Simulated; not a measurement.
A set of 12 reactions (ligand exchange), with CCSD(T)/CBS values in kJ/mol:

| reaction | ΔE |
| --- | --- |
| `[F][Al]([SiH3])[SH]` + H–F → `[F][Al]([F])[SiH3]` + H₂S | -69.9 |
| `[F][GeH]([Cl])[N]([SiH3])[SiH3]` + HBr → `[F][GeH]([Cl])[Br]` + `[SiH3]N[SiH3]` | -37.5 |
| `CO[Si](F)(F)S` + CH₃SH → `CO[Si](F)(F)SC` + H₂S | -3.2 |
| `OC([SiH3])O[SiH3]` + `NC(O)(F)F` → `NC(F)(F)O[SiH3]` + `OC(O)[SiH3]` | -0.7 |
| `[CH3][Nb](=[NH])([F])[F]` + NH₃ → `[CH3][Nb](=[NH])([NH2])[F]` + H–F | 72.7 |
| `F[SiH2]B[SiH3]` + HCl → `[SiH3]B[SiH2]Cl` + H–F | 30.1 |
| `CSB(F)[SiH3]` + HBr → `FB([SiH3])Br` + CH₃SH | -3.1 |
| `COBF` + `[OH][GeH3]` → `FB[O][GeH3]` + CH₃OH | -3.4 |
| `C[SiH2][NH][SnH3]` + `N=C=O` → `O=C=[N][SnH3]` + `C[SiH2]N` | -40.1 |
| `[OH][Mg][O][SiH3]` + CH₃SH → `C[S][Mg][OH]` + `O[SiH3]` | 44.5 |
| `N[SiH]([SiH3])[SnH3]` + `C[N](C)[Y]([OH])[OH]` → `C[N](C)[Y]([OH])[O][SiH3]` + `N[SiH2][SnH3]` | -111.1 |
| `[CH3][W](=[O])([F])=[S]` + NH₃ → `[CH3][W]([NH2])(=[O])=[S]` + H–F | 33.2 |

Gas-phase electronic energies from the program, PBE0-D4/def2-TZVP geometries. CCSD(T)/CBS adds triple-zeta CCSD(T) − MP2 to the extrapolated MP2 energy (def2 sets, frozen cores). This one scheme is used for every species. DFT in def2-TZVPP. B3LYP here is the variant with VWN-RPA as its local correlation; programs differ in this. def2 core potentials past Kr. For Br, Ge, Mg, Nb, Sn, W, Y outer-core shells are correlated without core-valence functions, which leaves a few kJ/mol of doubt a bond. Scalar relativity is left out up to krypton. One conformer a species, not always the lowest.

**Question.** Give the mean, mean absolute and largest difference (level minus CCSD(T)/CBS, kJ/mol) for: r2SCAN-D4, B3LYP-D4, ωB97X-V, B2PLYP, PBE0, HF/def2-TZVPP, SCS-MP2/def2-TZVPP, CCSD/def2-TZVPP, CCSD(T)/def2-TZVPP, MP2/def2-QZVPP, SCS-MP2/def2-QZVPP, HF/CBS(def2), MP2/CBS(def2), CCSD/CBS(def2). (An estimate is asked.)

**Answer.** The calculation gave: 
| level | mean | mean absolute | largest |
| --- | --- | --- | --- |
| r2SCAN-D4 | 3.0 | 5.7 | 17.7 |
| B3LYP-D4 | 1.4 | 4.7 | 12.0 |
| ωB97X-V | 1.8 | 4.9 | 17.2 |
| B2PLYP | 0.0 | 6.2 | 12.8 |
| PBE0 | 0.8 | 7.2 | -18.6 |
| HF/def2-TZVPP | -4.0 | 13.8 | -33.3 |
| SCS-MP2/def2-TZVPP | -0.8 | 3.8 | -14.0 |
| CCSD/def2-TZVPP | -0.1 | 3.2 | -7.0 |
| CCSD(T)/def2-TZVPP | 0.5 | 1.9 | 4.0 |
| MP2/def2-QZVPP | -1.5 | 1.9 | -6.9 |
| SCS-MP2/def2-QZVPP | -1.2 | 3.5 | -13.3 |
| HF/CBS(def2) | -4.0 | 15.1 | -36.6 |
| MP2/CBS(def2) | -1.7 | 2.2 | -5.2 |
| CCSD/CBS(def2) | -0.7 | 2.2 | -4.3 |

The largest T1 diagnostic in the set is 0.023, for `[CH3][W](=[O])([F])=[S]` (customary mark 0.02).

CCSD(T)/CBS is a level of theory with its own doubt, and the functionals carry their triple-zeta basis error, so these figures describe this set and don't rank the functionals.

Wall times of runs on species here (2 to 17 atoms): PBE0-D4/def2-TZVPP single point (40 runs), 0.15 to 29 s each on 2 to 4 threads, plus one NVIDIA H100 GPU for 4 of the runs; wB97X-V/def2-TZVPP single point (40 runs), 0.4 to 17 s each on 2 to 4 threads, plus one NVIDIA H100 GPU for 4 of the runs; MP2/def2-QZVPP single point (30 runs), 3.6 to 55 s each on 2 to 4 threads, plus one NVIDIA H100 GPU for 5 of the runs; PBE0-D4/def2-TZVP vibrational analysis (33 runs), 1.2 s to 5.3 min each on 2 to 4 threads, plus one NVIDIA H100 GPU for 2 of the runs. They ran on various AMD EPYC, Arm Neoverse and Intel Xeon processors (where recorded). Some hosts and some GPUs were shared with other jobs. The program was a development build.
